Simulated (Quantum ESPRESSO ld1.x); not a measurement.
The numbers below are computed, except where a source is named.
Problem. The mean radii <r> (bohr) of the occupied orbitals of an atom or ion are listed with their occupations. Code: ld1.x of Quantum ESPRESSO 7.5. Model: scalar-relativistic Kohn-Sham, LDA (Slater exchange, Perdew-Wang correlation), spin-polarised, spherical densities, point nucleus.

| orbital | occ. | <r> |
|---|---|---|
| 1s up | 1 | 0.01529 |
| 1s down | 1 | 0.01529 |
| 2s up | 1 | 0.06431 |
| 2s down | 1 | 0.06431 |
| 2p up | 3 | 0.05884 |
| 2p down | 3 | 0.05884 |
| 3s up | 1 | 0.1660 |
| 3s down | 1 | 0.1660 |
| 3p up | 3 | 0.1686 |
| 3p down | 3 | 0.1686 |
| 3d up | 5 | 0.1529 |
| 3d down | 5 | 0.1529 |
| 4s up | 1 | 0.3634 |
| 4s down | 1 | 0.3634 |
| 4p up | 3 | 0.3887 |
| 4p down | 3 | 0.3887 |
| 4d up | 5 | 0.4066 |
| 4d down | 5 | 0.4066 |
| 4f up | 7 | 0.4177 |
| 4f down | 7 | 0.4177 |
| 5s up | 1 | 0.7875 |
| 5s down | 1 | 0.7874 |
| 5p up | 3 | 0.8941 |
| 5p down | 3 | 0.8934 |
| 5d up | 5 | 1.117 |
| 5d down | 5 | 1.111 |
| 6s up | 1 | 1.849 |
| 6s down | 1 | 1.838 |
| 6p up | 2 | 2.246 |

Name the element and its charge. Open shells, if any, are filled with parallel spins first.

Solution. Z = 85, astatine, charge +3: At3+ in [Hg] 6p2. The 1s radius gives Z: for a bare nucleus <r> = (2 gamma + 1)/(2Z) with gamma = sqrt(1 - (Z/c)^2), 0.01511 bohr for Z = 85, and screening makes it slightly larger (0.01529 here). The occupations add up to 82, and the charge is Z minus that.

Time and hardware: the run behind this took 0.92 s (wall time) on one thread (processor not recorded).
